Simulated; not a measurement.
```yaml
crystal:
  periodic: [false, false, false]
  atoms:
    - {symbol: Ga, position_ang: [-0.694442, 0.198845, 1.162125]}
    - {symbol: C, position_ang: [-0.738704, 2.107108, 1.675808]}
    - {symbol: C, position_ang: [-1.573831, -1.268671, 2.155964]}
    - {symbol: Sb, position_ang: [2.120543, -0.579141, 1.196534]}
    - {symbol: Ga, position_ang: [0.715537, -0.049223, -1.165192]}
    - {symbol: C, position_ang: [1.270751, 1.750813, -1.764310]}
    - {symbol: C, position_ang: [1.158232, -1.742975, -2.087083]}
    - {symbol: Sb, position_ang: [-2.205228, -0.036427, -1.181917]}
    - {symbol: H, position_ang: [-1.756980, 2.513302, 1.556459]}
    - {symbol: H, position_ang: [-0.455972, 2.209525, 2.736423]}
    - {symbol: H, position_ang: [-0.050831, 2.725474, 1.078361]}
    - {symbol: H, position_ang: [-1.130229, -1.343917, 3.161995]}
    - {symbol: H, position_ang: [-2.651287, -1.067610, 2.275392]}
    - {symbol: H, position_ang: [-1.452158, -2.240943, 1.654998]}
    - {symbol: H, position_ang: [1.485077, 0.131039, 2.627456]}
    - {symbol: H, position_ang: [1.471086, -2.111249, 1.606422]}
    - {symbol: H, position_ang: [1.019367, 1.878023, -2.830124]}
    - {symbol: H, position_ang: [2.361699, 1.871361, -1.657387]}
    - {symbol: H, position_ang: [0.779713, 2.558466, -1.199449]}
    - {symbol: H, position_ang: [0.781196, -2.622553, -1.543695]}
    - {symbol: H, position_ang: [2.249082, -1.846646, -2.209118]}
    - {symbol: H, position_ang: [0.704257, -1.740327, -3.091295]}
    - {symbol: H, position_ang: [-1.410015, 0.409521, -2.639477]}
    - {symbol: H, position_ang: [-1.996831, -1.703816, -1.518880]}
basis:
  gaussian: {orbitals: def2-TZVP}
magnetization: {spin_polarized: true, initial_magnetization: 2}
hamiltonian: {xc: pbe0, dispersion: d4}
scf: {omitted_lower_state_checks: [starts]}
output: {orbitals: {seedname: orbitals}}
```

```sh
$ dft run in.yaml --threads 4 --pin off --events-out ev --progress --plain --max-ram 6963MiB
```

(1) Does this run fit into the memory that it is given?

## Answers

(1) No. It has 416 basis functions, and the program plans for 7.40 GiB where 6.79 GiB are given.

The PBE0-D4/def2-TZVP single point behind this (24 atoms in its input) lasted 7.5 s of wall time on 4 threads of Arm Neoverse V2. The host was shared, and the program was a development build.
